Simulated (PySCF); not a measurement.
Isomers of C4H7FO3Si.

All values: PBE0/pcSseg-1 (PySCF) at GFN2-xTB geometries, gas phase, one conformer each.

(1) Rank by the lowest IAO charge on any atom, highest value first.
A. `[CH3:1][O:2][C@H:3]1[O:4][CH:5]=[C:6]([F:7])[SiH2:8][O:9]1` with C1–O2–C3–O4 65°, O2–C3–O4–C5 69°, C3–O4–C5–C6 14°, C5–C6–Si8–O9 7°, C6–Si8–O9–C3 -42°
B. `[CH3:1][C@@H:2]([F:3])[Si@H:4]([CH:5]=[O:6])[O:7][CH:8]=[O:9]` with C1–C2–Si4–C5 -66°, C2–Si4–C5–O6 67°, C2–Si4–O7–C8 176°, Si4–O7–C8–O9 3°
C. `[CH3:1][C@@H:2]([F:3])[Si@H:4]([CH:5]=[O:6])[C:7](=[O:8])[OH:9]` with C1–C2–Si4–C5 -177°, C2–Si4–C5–O6 -112°, C2–Si4–C7–O8 -149°, Si4–C7–O9–H 176°
D. `[O:1]=[C:2]([OH:3])[C@@H:4]1[CH2:5][CH2:6][O:7][Si@H:8]1[F:9]` with O1–C2–O3–H 0°, O1–C2–C4–C5 16°, C2–C4–C5–C6 -87°, C4–C5–C6–O7 -38°, C5–C6–O7–Si8 29°, C6–O7–Si8–F9 -123°
E. `[OH:1][CH2:2][C:3]1=[C:4]([O:5][SiH2:6][OH:7])[C@H:8]1[F:9]` with H–O1–C2–C3 -174°, O1–C2–C3–C4 20°, C3–C4–O5–Si6 12°, C4–O5–Si6–O7 -4°, O5–Si6–O7–H -20°
F. `[O:1]=[CH:2][C@@H:3]1[O:4][C@H:5]([F:6])[O:7][CH2:8][SiH2:9]1` with O1–C2–C3–O4 178°, C2–C3–O4–C5 -79°, C3–O4–C5–F6 64°, O4–C5–O7–C8 70°, C5–O7–C8–Si9 -61°

(2) Rank by the highest IAO charge on any atom, lowest value first.
A. `[CH3:1][C@@H:2]([F:3])[Si@H:4]([CH:5]=[O:6])[O:7][CH:8]=[O:9]` with C1–C2–Si4–C5 -66°, C2–Si4–C5–O6 67°, C2–Si4–O7–C8 176°, Si4–O7–C8–O9 3°
B. `[OH:1][CH2:2][C:3]1=[C:4]([O:5][SiH2:6][OH:7])[C@H:8]1[F:9]` with H–O1–C2–C3 -174°, O1–C2–C3–C4 20°, C3–C4–O5–Si6 12°, C4–O5–Si6–O7 -4°, O5–Si6–O7–H -20°
C. `[CH3:1][O:2][C@H:3]1[O:4][CH:5]=[C:6]([F:7])[SiH2:8][O:9]1` with C1–O2–C3–O4 65°, O2–C3–O4–C5 69°, C3–O4–C5–C6 14°, C5–C6–Si8–O9 7°, C6–Si8–O9–C3 -42°
D. `[CH3:1][C@@H:2]([F:3])[Si@H:4]([CH:5]=[O:6])[C:7](=[O:8])[OH:9]` with C1–C2–Si4–C5 -177°, C2–Si4–C5–O6 -112°, C2–Si4–C7–O8 -149°, Si4–C7–O9–H 176°
E. `[O:1]=[CH:2][C@@H:3]1[O:4][C@H:5]([F:6])[O:7][CH2:8][SiH2:9]1` with O1–C2–C3–O4 178°, C2–C3–O4–C5 -79°, C3–O4–C5–F6 64°, O4–C5–O7–C8 70°, C5–O7–C8–Si9 -61°
F. `[O:1]=[C:2]([OH:3])[C@@H:4]1[CH2:5][CH2:6][O:7][Si@H:8]1[F:9]` with O1–C2–O3–H 0°, O1–C2–C4–C5 16°, C2–C4–C5–C6 -87°, C4–C5–C6–O7 -38°, C5–C6–O7–Si8 29°, C6–O7–Si8–F9 -123°

(3) Rank by dipole moment, lowest first.
A. `[O:1]=[C:2]([OH:3])[C@@H:4]1[CH2:5][CH2:6][O:7][Si@H:8]1[F:9]` with O1–C2–O3–H 0°, O1–C2–C4–C5 16°, C2–C4–C5–C6 -87°, C4–C5–C6–O7 -38°, C5–C6–O7–Si8 29°, C6–O7–Si8–F9 -123°
B. `[OH:1][CH2:2][C:3]1=[C:4]([O:5][SiH2:6][OH:7])[C@H:8]1[F:9]` with H–O1–C2–C3 -174°, O1–C2–C3–C4 20°, C3–C4–O5–Si6 12°, C4–O5–Si6–O7 -4°, O5–Si6–O7–H -20°
C. `[CH3:1][O:2][C@H:3]1[O:4][CH:5]=[C:6]([F:7])[SiH2:8][O:9]1` with C1–O2–C3–O4 65°, O2–C3–O4–C5 69°, C3–O4–C5–C6 14°, C5–C6–Si8–O9 7°, C6–Si8–O9–C3 -42°
D. `[CH3:1][C@@H:2]([F:3])[Si@H:4]([CH:5]=[O:6])[C:7](=[O:8])[OH:9]` with C1–C2–Si4–C5 -177°, C2–Si4–C5–O6 -112°, C2–Si4–C7–O8 -149°, Si4–C7–O9–H 176°
E. `[CH3:1][C@@H:2]([F:3])[Si@H:4]([CH:5]=[O:6])[O:7][CH:8]=[O:9]` with C1–C2–Si4–C5 -66°, C2–Si4–C5–O6 67°, C2–Si4–O7–C8 176°, Si4–O7–C8–O9 3°

Answers

(1) F (-0.397 e), C (-0.478 e), B (-0.572 e), A (-0.620 e), D (-0.650 e), E (-0.809 e).

(2) E (+0.734 e), D (+0.787 e), C (+0.992 e), A (+1.046 e), B (+1.235 e), F (+1.405 e).

(3) A (1.68 D), C (2.12 D), D (2.74 D), E (2.90 D), B (3.68 D).

All values together:

```csv
SMILES,μ (D),HOMO (eV),LUMO (eV),lowest IAO charge (e),highest IAO charge (e),lowest Hirshfeld charge (e),highest Hirshfeld charge (e)
C[C@@H](F)[Si@H](C=O)C(=O)O,2.74,-7.20,-1.73,-0.478 (O),+0.787 (Si),-0.259 (O),+0.356 (Si)
C[C@@H](F)[Si@H](C=O)OC=O,2.90,-7.25,-1.80,-0.572 (O),+1.046 (Si),-0.242 (O),+0.416 (Si)
O=C[C@@H]1O[C@H](F)OC[SiH2]1,2.00,-7.54,-1.03,-0.397 (O),+0.734 (Si),-0.223 (O),+0.343 (Si)
OCC1=C(O[SiH2]O)[C@H]1F,3.68,-7.24,0.30,-0.809 (O),+1.235 (Si),-0.321 (O),+0.476 (Si)
CO[C@H]1OC=C(F)[SiH2]O1,2.12,-6.88,0.05,-0.620 (O),+0.992 (Si),-0.223 (O),+0.393 (Si)
O=C(O)[C@@H]1CCO[Si@H]1F,1.68,-8.23,-0.06,-0.650 (O),+1.405 (Si),-0.265 (O),+0.497 (Si)
```

Conformers: `[CH3:1][C@@H:2]([F:3])[Si@H:4]([CH:5]=[O:6])[C:7](=[O:8])[OH:9]` with C1–C2–Si4–C5 -177°, C2–Si4–C5–O6 -112°, C2–Si4–C7–O8 -149°, Si4–C7–O9–H 176°; `[CH3:1][C@@H:2]([F:3])[Si@H:4]([CH:5]=[O:6])[O:7][CH:8]=[O:9]` with C1–C2–Si4–C5 -66°, C2–Si4–C5–O6 67°, C2–Si4–O7–C8 176°, Si4–O7–C8–O9 3°; `[O:1]=[CH:2][C@@H:3]1[O:4][C@H:5]([F:6])[O:7][CH2:8][SiH2:9]1` with O1–C2–C3–O4 178°, C2–C3–O4–C5 -79°, C3–O4–C5–F6 64°, O4–C5–O7–C8 70°, C5–O7–C8–Si9 -61°; `[OH:1][CH2:2][C:3]1=[C:4]([O:5][SiH2:6][OH:7])[C@H:8]1[F:9]` with H–O1–C2–C3 -174°, O1–C2–C3–C4 20°, C3–C4–O5–Si6 12°, C4–O5–Si6–O7 -4°, O5–Si6–O7–H -20°; `[CH3:1][O:2][C@H:3]1[O:4][CH:5]=[C:6]([F:7])[SiH2:8][O:9]1` with C1–O2–C3–O4 65°, O2–C3–O4–C5 69°, C3–O4–C5–C6 14°, C5–C6–Si8–O9 7°, C6–Si8–O9–C3 -42°; `[O:1]=[C:2]([OH:3])[C@@H:4]1[CH2:5][CH2:6][O:7][Si@H:8]1[F:9]` with O1–C2–O3–H 0°, O1–C2–C4–C5 16°, C2–C4–C5–C6 -87°, C4–C5–C6–O7 -38°, C5–C6–O7–Si8 29°, C6–O7–Si8–F9 -123°.

Time and hardware: 6 timed runs behind this (PBE0/pcSseg-1 NMR shielding; inputs of 16 atoms) took 34 to 63 s of wall time each (median 51 s), on one thread of various Arm Neoverse processors. The hosts were shared, so the times are rough.
